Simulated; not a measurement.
Program: an electronic-structure code.

Input:

```yaml
crystal:
  periodic: [false, false, false]
  atoms:
    - { symbol: "N", position_ang: [-0.709459, 1.217707, 0.985576] }
    - { symbol: C, position_ang: [-0.714654, -0.075043, 0.415685] }
    - { symbol: "N", position_ang: [0.5789, -0.710179, 0.385208] }
    - { symbol: C, position_ang: [0.937487, -0.802541, -1.01274] }
    - { symbol: Se, position_ang: [-0.862623, -0.261307, -1.594953] }
    - { symbol: H, position_ang: [-1.629939, 1.5647, 1.179584] }
    - { symbol: H, position_ang: [-0.215096, 1.890045, 0.427605] }
    - { symbol: H, position_ang: [-1.481231, -0.671932, 0.904992] }
    - { symbol: H, position_ang: [1.251258, -0.297394, 1.004238] }
    - { symbol: H, position_ang: [1.708822, -0.103185, -1.339381] }
    - { symbol: H, position_ang: [1.201935, -1.807771, -1.335314] }
basis:
  gaussian: { orbitals: def2-SVP }
hamiltonian:
  xc: hf
neb:
  order_check: false
  images: 5
  f_tol: 0.03
  max_iterations: 8
  spring: { min: 2.0, max: 10.0 }
  final_atoms:
    - { symbol: "N", position_ang: [-1.00314655, 1.28262558, 0.71765477] }
    - { symbol: C, position_ang: [-0.80464176, -0.05432026, 0.28917484] }
    - { symbol: "N", position_ang: [0.52550869, -0.64270312, 0.39168562] }
    - { symbol: C, position_ang: [0.95884659, -0.8236649, -0.97828173] }
    - { symbol: Se, position_ang: [-0.80426442, -0.29567645, -1.67949204] }
    - { symbol: H, position_ang: [-1.05028494, 1.36856755, 1.71711173] }
    - { symbol: H, position_ang: [-0.33913299, 1.93123844, 0.33730451] }
    - { symbol: H, position_ang: [-1.55890205, -0.67525762, 0.76686509] }
    - { symbol: H, position_ang: [1.15878241, -0.14346102, 0.9873646] }
    - { symbol: H, position_ang: [1.75646819, -0.1546671, -1.30435937] }
    - { symbol: H, position_ang: [1.22616683, -1.84958111, -1.22452802] }
  initial_path:
    images:
      - { positions_ang: [[-0.709459, 1.217707, 0.985576], [-0.714654, -0.075043, 0.415685], [0.5789, -0.710179, 0.385208], [0.937487, -0.802541, -1.01274], [-0.862623, -0.261307, -1.594953], [-1.629939, 1.5647, 1.179584], [-0.215096, 1.890045, 0.427605], [-1.481231, -0.671932, 0.904992], [1.251258, -0.297394, 1.004238], [1.708822, -0.103185, -1.339381], [1.201935, -1.807771, -1.335314]] }
      - { positions_ang: [[-0.73515736, 1.21824005, 0.93280228], [-0.71783785, -0.08618493, 0.37738561], [0.58645241, -0.68580577, 0.40360509], [0.93630026, -0.80707541, -1.00075152], [-0.85571747, -0.23368719, -1.61540175], [-1.67913369, 1.51553899, 1.21793553], [-0.1084706, 1.85729748, 0.51523055], [-1.4616995, -0.70166457, 0.8627432], [1.26318927, -0.15455935, 0.94809115], [1.70908653, -0.13915425, -1.3357417], [1.128388, -1.83984504, -1.28539844]] }
      - { positions_ang: [[-0.76085573, 1.2187731, 0.88002855], [-0.72102169, -0.09732687, 0.33908623], [0.59400481, -0.66143253, 0.42200217], [0.93511353, -0.81160982, -0.98876304], [-0.84881194, -0.20606737, -1.6358505], [-1.72832838, 1.46637797, 1.25628706], [-0.00184519, 1.82454997, 0.6028561], [-1.44216799, -0.73139714, 0.82049439], [1.27512053, -0.01172471, 0.89194431], [1.70935106, -0.17512351, -1.3321024], [1.054841, -1.87191909, -1.23548288]] }
      - { positions_ang: [[-0.78655409, 1.21930615, 0.82725483], [-0.72420554, -0.1084688, 0.30078684], [0.60155722, -0.6370593, 0.44039926], [0.93392679, -0.81614423, -0.97677456], [-0.84190641, -0.17844756, -1.65629925], [-1.77752307, 1.41721696, 1.29463859], [0.10478021, 1.79180245, 0.69048166], [-1.42263649, -0.76112971, 0.77824559], [1.2870518, 0.13110994, 0.83579746], [1.70961559, -0.21109276, -1.3284631], [0.98129399, -1.90399313, -1.18556732]] }
      - { positions_ang: [[-0.85875158, 1.24041262, 0.79072148], [-0.75101762, -0.09041929, 0.29691618], [0.57620771, -0.63894057, 0.42416138], [0.94223339, -0.81865112, -0.97727695], [-0.82935908, -0.21752386, -1.66403018], [-1.53511036, 1.40100049, 1.43546297], [-0.04319086, 1.83828111, 0.57275594], [-1.46805834, -0.73250568, 0.77445209], [1.24429534, 0.03958628, 0.88631984], [1.72523313, -0.19228421, -1.32042852], [1.06291827, -1.88585579, -1.19855422]] }
      - { positions_ang: [[-0.93094906, 1.2615191, 0.75418812], [-0.77782969, -0.07236977, 0.29304551], [0.5508582, -0.64082185, 0.4079235], [0.95053999, -0.82115801, -0.97777934], [-0.81681175, -0.25660015, -1.67176111], [-1.29269765, 1.38478402, 1.57628735], [-0.19116192, 1.88475978, 0.45503023], [-1.5134802, -0.70388165, 0.77065859], [1.20153887, -0.05193737, 0.93684222], [1.74085066, -0.17347565, -1.31239395], [1.14454255, -1.86771845, -1.21154112]] }
      - { positions_ang: [[-1.00314655, 1.28262558, 0.71765477], [-0.80464176, -0.05432026, 0.28917484], [0.52550869, -0.64270312, 0.39168562], [0.95884659, -0.8236649, -0.97828173], [-0.80426442, -0.29567645, -1.67949204], [-1.05028494, 1.36856755, 1.71711173], [-0.33913299, 1.93123844, 0.33730451], [-1.55890205, -0.67525762, 0.76686509], [1.15878241, -0.14346102, 0.9873646], [1.75646819, -0.1546671, -1.30435937], [1.22616683, -1.84958111, -1.22452802]] }
  n_images: 5
```

Command:

```bash
$ dft run input.yaml --threads 2 --pin off --max-ram 3072MiB --backend cpu --events-out ev --progress --plain --runs-dir out
```

What does the program answer?

The input was rejected before any iteration.

```
Error: YAML parse error: error: line 46 column 3: unknown field `n_images`, expected one of images, spring, climbing, order_check, relax_end_points, f_tol, exx_force_gate, max_iterations, max_displacement, density_extrapolation, optimiser, initial_path, freeze_fraction, magnetization_jump, magnetization_bend, levels_near_fermi, parallel_images, constraints, final_atoms
  --> <input>:46:3
   |
44 |       - { positions_ang: [[-0.93094906, 1.2615191, 0.75418812], [-0…
45 |       - { positions_ang: [[-1.00314655, 1.28262558, 0.71765477], [-…
46 |   n_images: 5
   |   ^ unknown field `n_images`, expected one of images, spring, climbing, order_check, relax_end_points, f_tol, exx_force_gate, max_iterations, max_displacement, density_extrapolation, optimiser, initial_path, freeze_fraction, magnetization_jump, magnetization_bend, levels_near_fermi, parallel_images, constraints, final_atoms
```

Timing: the run behind this (11 atoms in its input) lasted 0.02 s of wall time on 2 threads of Arm Neoverse V1. The host was shared, and the program was a development build.
